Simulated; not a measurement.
Trial structure: Hf3O, start arrangement: zigzag chain, atoms in the order O-Hf-Hf-Hf.

```xyz
4

O     -0.7657     0.0000    -3.9967
Hf     0.7657     0.0000    -1.3322
Hf    -0.7657     0.0000     1.3322
Hf     0.7657     0.0000     3.9967
```
Charge 0, spin multiplicity 1.

What does the optimisation end at, by PBE0-D3(BJ)/def2-TZVP with def2 ECPs, restricted?

After 31 energy evaluations the energy has fallen by 290.4 kcal/mol and the atoms rearrange to a network that is three-dimensional, 5 bonds (1 Hf with 2 neighbours, 2 Hf with 3 neighbours, 1 O with 2 neighbours). Against the start: Newly counted as bonds: O1–Hf2 (3.07 → 1.93 Å), O1–Hf3 (5.33 → 1.93 Å), Hf2–Hf4 (5.33 → 2.78 Å). The end point (Cs): minimum.

Final geometry:
```xyz
4

O     -0.6784     0.2746    -1.3527
Hf     0.8821    -0.7327    -0.8446
Hf    -1.3353     0.1947     0.4556
Hf     1.1315     0.2634     1.7418
```

The run left the plane of its flat start without a push: numerical noise or an electronic solution of lower symmetry broke it. Spin–orbit coupling is left out, which matters for heavy atoms. The multiplicity was held at 1; other spin states were not compared, and one may lie lower. Bonds are judged by distance (1.2 times the sum of covalent radii, 1.32 for bridging hydrogen, 1.5 where pieces are held stiffly; atoms across a flat four-ring of two O, N, S or halogen bridges, and doubly bridged s-block atoms, are not joined).
